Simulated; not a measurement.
A set of 12 reactions (redistribution), with CCSD(T)/CBS values in kJ/mol:

```
                                                                                                                                                         reaction     ΔE
                                                                                                          `OB[SiH2][AlH2]` + `CBCCO` → `OBCCO` + `CB[SiH2][AlH2]`   -9.1
                                                                `[SiH3][Sb]([Cl])[Cl]` + `CO[Si](O)([SiH3])Cl` → `C[O][Sb]([Cl])[Cl]` + `O[Si]([SiH3])([SiH3])Cl`   94.8
                                                                                           `O=C=N[SiH3]` + `[F][Ga]([Cl])[Br]` → `O=C=N[SiH2]Cl` + `[F][GaH][Br]`   -0.8
                                                                                          `CB(F)[SiH2]F` + `C[SiH](O)[SiH3]` → `CB(F)[SiH2]O` + `C[SiH](F)[SiH3]`    1.5
                                                                      `C[CH2][Al]([F])[Br]` + `[OH][Al]([OH])[Br]` → `C[CH2][Al]([OH])[F]` + `[OH][Al]([Br])[Br]`    1.9
                                                                     2 `[F][Hf]([SeH])([SeH])[SeH]` → `[SeH][Hf]([SeH])([SeH])[SeH]` + `[F][Hf]([F])([SeH])[SeH]`   -8.7
`O[SiH2]S[SiH2]F` + `[F][Ti]1234([Cl])([Cl])[C@H]5[C@@H]1[C@@H]2[C@@H]3[C@H]54` → `O[SiH2]S[SiH2]Cl` + `[F][Ti]1234([F])([Cl])[C@H]5[C@@H]1[C@@H]2[C@@H]3[C@H]54`   32.5
                                                                                                                      `CB(F)BC=N` + `BBCl` → `BBC=N` + `CB(F)BCl`   -3.0
                                                                                  `O[SiH2]O[SiH](F)F` + `[SiH3]O[SiH2]S` → `O[SiH2]O[SiH2]S` + `F[SiH](F)O[SiH3]`   -3.4
                                                                                              `F[SiH2][SiH](F)Br` + `C=CB(F)F` → `C=C[SiH](F)[SiH2]F` + `FB(F)Br`   55.1
                                                                                            `OP[SiH3]` + `O=C1C[SiH]1[SiH2]O` → `O=C1C[SiH]1[SiH3]` + `O[SiH2]PO`  -11.1
                                                                                    `[OH][SnH2][O][SiH3]` + `C#C[SiH2]CC` → `C#C[SiH2]C[SiH3]` + `C[O][SnH2][OH]`  157.3
```

Gas-phase electronic energies from the program, PBE0-D4/def2-TZVP geometries. CBS: MP2 limit from def2 TZ/QZ plus the TZ coupled-cluster correction, frozen cores. This one scheme is used for every species. Functionals use def2-TZVPP. B3LYP here is the variant with VWN-RPA as its local correlation; programs differ in this. def2 core potentials past Kr. For Br, Ga, Hf, Sb, Se, Sn, Ti outer-core shells are correlated without core-valence functions, which leaves a few kJ/mol of doubt a bond. Scalar relativity is left out up to krypton. Each species was taken in one conformer, which may not be the lowest.

Problem. Give the mean, mean absolute and largest difference (level minus CCSD(T)/CBS, kJ/mol) for: PBE0-D4, B3LYP-D4, B2PLYP, PBE, r2SCAN, PBE0, MP2/def2-TZVPP, SCS-MP2/def2-TZVPP, CCSD(T)/def2-TZVPP, HF/def2-QZVPP, MP2/def2-QZVPP, SCS-MP2/def2-QZVPP, HF/CBS(def2), MP2/CBS(def2). (Estimate.)

Solution. The calculation gave: 
```tsv
level	mean	mean absolute	largest
PBE0-D4	-2.5	3.0	-14.5
B3LYP-D4	-1.6	1.9	-10.8
B2PLYP	0.1	0.8	3.1
PBE	-4.9	5.6	-18.5
r2SCAN	-2.4	2.9	-13.1
PBE0	-2.2	3.2	-14.1
MP2/def2-TZVPP	1.1	2.9	9.1
SCS-MP2/def2-TZVPP	1.2	2.5	5.7
CCSD(T)/def2-TZVPP	-0.1	1.5	5.5
HF/def2-QZVPP	5.3	5.9	21.6
MP2/def2-QZVPP	1.2	2.4	11.6
SCS-MP2/def2-QZVPP	1.3	2.1	7.1
HF/CBS(def2)	5.4	5.9	21.4
MP2/CBS(def2)	1.2	2.4	12.2
```

The largest T1 diagnostic in the set is 0.020, for `[F][Ti]1234([Cl])([Cl])[C@H]5[C@@H]1[C@@H]2[C@@H]3[C@H]54` (customary mark 0.02).

CCSD(T)/CBS is a level of theory with its own doubt, and the functionals carry their triple-zeta basis error, so these figures describe this set and don't rank the functionals.

Wall-clock times of runs on species here (4 to 14 atoms): PBE0-D4/def2-TZVPP single point (47 runs), 1.2 to 20 s each on 2 to 4 threads, plus one NVIDIA H100 GPU for 6 of the runs; B3LYP-D4/def2-TZVPP single point (47 runs), 1.8 to 20 s each on 2 to 4 threads, plus one NVIDIA H100 GPU for 6 of the runs; MP2/def2-QZVPP single point (45 runs), 4.5 to 40 s each on 2 to 4 threads, plus one NVIDIA H100 GPU for 10 of the runs; PBE0-D4/def2-TZVP relaxation (47 runs), 9.5 s to 5.4 min each on 2 to 4 threads, plus one NVIDIA H100 GPU for 10 of the runs; CCSD(T)/def2-TZVPP single point (47 runs), 3.7 s to 11 min each on 2 to 4 threads, plus one NVIDIA H100 GPU for 12 of the runs; PBE0-D4/def2-TZVP vibrational analysis (34 runs), 24 s to 7 min each on 2 to 4 threads, plus one NVIDIA H100 GPU for 5 of the runs. They ran on various AMD EPYC, Arm Neoverse and Intel Xeon processors (where recorded). Some hosts and some GPUs were shared, and the program was a development build.
